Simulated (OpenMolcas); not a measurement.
Ni3+: moving the ligands

Ni3+ with 3 ligands (cyanide (C-bound)) in trigonal planar coordination (D3h) at 1.74 Å. Ligand basis ANO-RCC-VDZP.

| Quantity | Value |
| --- | --- |
| Program | OpenMolcas |
| Method | CASSCF |
| Basis | ANO-RCC-VDZP [5s4p2d1f] |
| Scalar Hamiltonian | DKH2, point nucleus |
| Active space | 7 electrons in 5 orbitals (3d) |
| State averaging | 2S+1 = 4 even, 10 roots; 2S+1 = 2 even, 40 roots |
| Spin-orbit coupling | state interaction with AMFI integrals over the reference wave functions |

Runs around this geometry, states (labels of D3, the rotations of D3h). Energies in cm-1 above the lowest state or level, χT in cm3 K/mol.

```json
{"R (Å)": "1.71", "Ground state": "2S+1 = 4", "First state of that spin": "4E 3725", "First gap with spin-orbit (degeneracies)": "123.2 (2, 2)", "χT at 300 K": "2.659", "First state of another spin": "2E 14781"}
{"R (Å)": "1.74", "Ground state": "2S+1 = 4", "First state of that spin": "4E 3559", "First gap with spin-orbit (degeneracies)": "131.4 (2, 2)", "χT at 300 K": "2.718", "First state of another spin": "2E 15214"}
{"R (Å)": "1.83", "Ground state": "2S+1 = 4", "First state of that spin": "4E 3107", "First gap with spin-orbit (degeneracies)": "154.0 (2, 2)", "χT at 300 K": "2.897", "First state of another spin": "2E 16254"}
```

Taking the first state of the same spin as R^-n, n = -ln(3107 / 3725) / ln(1.83 / 1.71) = 2.7 between the shortest and longest distance.

Without dynamic correlation the repulsion within the d shell is too large (B by tens of per cent), so at a given field states of lower spin stand too high. Ligand-to-metal charge-transfer states are missing. With cyanide B can be far above the real value. With no ligand orbital active B as a rule stays too high, so bands that hang on it stand too high and its fall with covalency is understated. No π* orbital is active, which lowers the field, and the bond length is a model value, so 10Dq can be off either way by tens of per cent, and charge-transfer states below the high d-d states are missing. This shell can be high or low spin here, a state of another spin lies low, and with metal d orbitals alone active their balance is uncertain, so the ground spin may be wrong (holds for R = 1.71). The least metal-like active orbital is 71 % on the metal (Löwdin) and no ligand orbital is active, so the numbers are rough (holds for R = 1.71). CASSCF with metal d orbitals alone favours high spin, so a ground state of lower spin is not ruled out (holds for R = 1.74; R = 1.83). The least metal-like active orbital is 73 % on the metal (Löwdin) and no ligand orbital is active, so the numbers are rough (holds for R = 1.74). The least metal-like active orbital is 77 % on the metal (Löwdin) and no ligand orbital is active, so the numbers are rough (holds for R = 1.83). No measured value stands beside these numbers; the geometry is a model, was not optimised and need not be the one that this ion takes.

A state without a sure symmetry label is named by its multiplicity alone.

Cost: 3 timed runs behind this (inputs of 7 atoms) took 37 to 42 s of wall time each, on one thread of Arm Neoverse V1 or Arm Neoverse V2. Launch command: `OMP_NUM_THREADS=1 MOLCAS_MEM=2457 MOLCAS_PROJECT=a pymolcas a.inp > a.log`. The hosts were shared with other jobs.
